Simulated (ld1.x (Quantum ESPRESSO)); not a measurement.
PBE PAW dataset for Li, fully relativistic all-electron reference.

The input file (ld1.x (Quantum ESPRESSO) 7.5):

```
&input
   title='Li', zed=3., rel=2, dft='PBE', iswitch=3,
   config='[He] 2s1 2p0', rel_dist='average',
   nld=3, rlderiv=5.15, eminld=-6.0, emaxld=5.0, deld=0.02
 /
 &inputp
   pseudotype=3, lpaw=.true., tm=.true., lloc=-1, rcloc=3.55,
   nlcc=.false.,
   which_augfun='BESSEL', rmatch_augfun=0.65,
   file_pseudopw='Li.UPF', file_wfcaegen='ae.wfc', file_wfcncgen='nc.wfc', file_beta='beta', file_chi='chi', file_wfcusgen='us.wfc'
 /
4
1S  1  0   2.00   0.00  0.90  1.00  0.0
2S  2  0   1.00   0.00  0.90  1.00  0.0
2P  2  1   0.00   0.00  4.15  4.75  0.0
2P  2  1   0.00   0.60  4.15  4.75  0.0
 &test
   configts(1)='1s2 2s1 2p0'
 /
```

Command:

```bash
ld1.x < Li.in > Li.out
```

Resulting log (shortened: banner, matrices, multipoles, cross overlaps and the repeated all-electron block are left out):

```
Program LD1 v.7.5
     --------------------------- All-electron run ----------------------------

     Li
     dirac relativistic calculation

     atomic number is  3.00
     dft =PBE   lsd =0 sic =0 latt =0  beta=0.20 tr2=1.0E-14
     Exchange-correlation= PBE
                           (   1   4   3   4   0   0   0)
     mesh =1017 r(mesh) =  99.62247 a.u. xmin = -7.00 dx = 0.01250
     1 Ry =  13.60569312 eV, c = 137.03599908

     n l j   nl                  e(Ry)          e(Ha)          e(eV)
     Spin orbit split results
     1 0 0.5 1S 1( 2.00)        -3.8112        -1.9056       -51.8544
     2 0 0.5 2S 1( 1.00)        -0.2113        -0.1056        -2.8742
     2 1 0.5 2P 1( 0.00)        -0.0801        -0.0401        -1.0900
     2 1 1.5 2P 1( 0.00)        -0.0801        -0.0401        -1.0899
     Averaged results
     1 0     1S 1( 2.00)        -3.8112        -1.9056       -51.8544
     2 0     2S 1( 1.00)        -0.2113        -0.1056        -2.8742
     2 1     2P 1( 0.00)        -0.0801        -0.0401        -1.0900

     final scf error:  4.2E-15 reached in  27 iterations

     Etot =     -14.904547 Ry,      -7.452274 Ha,    -202.786699 eV

     Ekin =      14.808706 Ry,       7.404353 Ha,     201.482715 eV
     Encl =     -34.203607 Ry,     -17.101804 Ha,    -465.363784 eV
     Eh   =       8.064536 Ry,       4.032268 Ha,     109.723608 eV
     Exc  =      -3.574183 Ry,      -1.787092 Ha,     -48.629238 eV

     normalization and overlap integrals

     s(1S/1S) =  1.000000  <r> =   0.5819  <r2> =    0.4657  r(max) =   0.3593
     s(2S/2S) =  1.000000  <r> =   3.9071  <r2> =   18.2004  r(max) =   3.1233
     s(2P/2P) =  1.000000  <r> =   5.0405  <r2> =   31.4558  r(max) =   3.8148
     s(2P/2P) =  1.000000  <r> =   5.0408  <r2> =   31.4593  r(max) =   3.8148

     ------------------------ End of All-electron run ------------------------

     --------------------- Generating PAW atomic setup --------------------

      Generating local potential from pseudized AE potential:
      Matching radius rcloc =   3.5500

      Local pseudo, rcloc= 3.584 Estimated cut-off energy=     1.80 Ry

      Computing core charge for PAW:
      Integrated core pseudo-charge :   0.00

     Fully relativistic calculation: |psi|^2

     Wfc 1S LC norm =  0.99990454 SC norm =  0.00009546 missing  0.00000000
     Speed at rcutus      0.752 a.u.,  v/c =  0.005490,  (v/c)^2 = -0.00003014

     Wfc 2S LC norm =  0.99999381 SC norm =  0.00000579 missing  0.00000040
     Speed at rcutus      0.115 a.u.,  v/c =  0.000837,  (v/c)^2 =  0.00000070

     Wfc 2P LC norm =  0.99999639 SC norm =  0.00000357 missing  0.00000004
     Speed at rcutus      0.165 a.u.,  v/c =  0.001206,  (v/c)^2 =  0.00000145

     Wfc 2P LC norm =  0.99999639 SC norm =  0.00000271 missing  0.00000090
     Speed at rcutus      0.165 a.u.,  v/c =  0.001206,  (v/c)^2 =  0.00000145
      Wfc-us  1S rcutus= 1.001  Estimated cut-off energy=    49.84 Ry
      Wfc-us  2S rcutus= 1.001  Estimated cut-off energy=   102.51 Ry
      Wfc-us  2P rcutus= 4.718  Estimated cut-off energy=     3.44 Ry
      Wfc-us  2P rcutus= 4.718  Estimated cut-off energy=     3.44 Ry
      Wfc-us  2P rcutus= 4.718  Estimated cut-off energy=     7.38 Ry
      Wfc-us  2P rcutus= 4.718  Estimated cut-off energy=     7.38 Ry

     Required augmentation: BESSEL   radius:    0.650000
     Suggested rho cutoff for augmentation: 127.13 Ry

     Estimated PAW energy =  -14.904548 Ryd

     ------------------- End of pseudopotential generation -------------------

     Computing logarithmic derivative in   5.18182
     Computing logarithmic derivative in   5.18182
     Computing the partial wave expansion
     R is outside the sphere for l=    0 j= 0.50
     R is outside the sphere for l=    0 j= 0.50
     R is outside the sphere for l=    1 j= 0.50
     R is outside the sphere for l=    1 j= 0.50
     R is outside the sphere for l=    1 j= 1.50
     R is outside the sphere for l=    1 j= 1.50

     ---------------------- Testing the pseudopotential ----------------------

     Li
     dirac relativistic calculation

     atomic number is  3.00   valence charge is  3.00
     dft = SLA  PW   PBX  PBC   lsd =0 sic =0 latt =0  beta=0.20 tr2=1.0E-14
     mesh =1017 r(mesh) =  99.62247 xmin = -7.00 dx = 0.01250

     n l  j  nl             e AE (Ry)       e PS (Ry)    De AE-PS (Ry)
     1 0 0.5 1S   1( 2.00)       -3.81123       -3.81123       -0.00000
     2 0 0.5 2S   1( 1.00)       -0.21125       -0.21125        0.00000
     2 1 0.5 2P   1( 0.00)       -0.08012       -0.08012        0.00000
     2 1 1.5 2P   1( 0.00)       -0.08011       -0.08011        0.00000

     eps = 5.4E-15  iter =  1

     Etot =     -14.904547 Ry,      -7.452274 Ha,    -202.786699 eV
     Etotps =   -14.904547 Ry,      -7.452274 Ha,    -202.786696 eV

     Ekin =      14.808719 Ry,       7.404359 Ha,     201.482882 eV
     Encl =     -34.203620 Ry,     -17.101810 Ha,    -465.363955 eV
     Ehrt =       8.064537 Ry,       4.032269 Ha,     109.723616 eV
     Ecxc =      -3.574183 Ry,      -1.787092 Ha,     -48.629239 eV

     ---------------------- End of pseudopotential test ----------------------
```

Generation and configuration tests took about 1.2 s on one core of a shared server CPU.
